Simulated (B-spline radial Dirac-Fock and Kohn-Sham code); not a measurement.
The computed values come from a B-spline atomic structure program: multi-electron Dirac-Fock with separately optimised hole states, Breit and Lamb-shift corrections added in first order. Electron correlation is not included.

Question: An atom or ion in its tabulated ground configuration has these computed binding energies (the last is its least bound level). Which is it?

```tsv
level	binding energy (eV)
L1	31198.8
L3	23464.3
M1	9024.7
M4	6268.9
N2	3024.6
N4	2237.9
O4,5	1083.3
```

Answer: Lr³⁴⁺: Z = 103 with 69 electrons, [Xe] 4f14 5d1.
